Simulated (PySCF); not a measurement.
**Rf⁶⁴⁺: ionisation energy**

Rf⁶⁴⁺ [Kr] 4d4 (5D) → Rf⁶⁵⁺ [Kr] 4d3 (4F), as a difference of total energies. Computed with PySCF 2.14 in an even-tempered Gaussian basis (17 s from 11 bohr⁻², ratio 2.5; 14 p from 14 bohr⁻², ratio 2.5; 8 d from 14 bohr⁻², ratio 2.5; 4 f from 59 bohr⁻², ratio 2.7; 3 g from 88 bohr⁻², ratio 2.7), with the spin-free X2C one-electron Hamiltonian (Gaussian nucleus). Correlated levels: outer shells: [Ar] 3d10 frozen; virtual orbitals above 40 to 60 times the deepest correlated orbital energy dropped. The calculations carry no spin-orbit coupling.

```csv
method,ionisation energy (eV)
UHF,4433.0
LDA,4434.1
PBE,4433.9
PBE0,4434.2
r2SCAN,4433.9
TPSSh,4433.5
M06,4434.3
MP2 (outer shells),4433.0
SCS-MP2 (outer shells),4432.8
```

Spin-orbit coupling is strong in these open shells (close to jj coupling). The scalar numbers leave it out and a first-order estimate fails, so it can dominate the gap to the real levels.

Breit and QED terms and the two-electron picture change are absent.

For comparison: 4489 ± 24 eV (theoretical estimate listed by NIST; NIST Atomic Spectra Database, ionization energies).
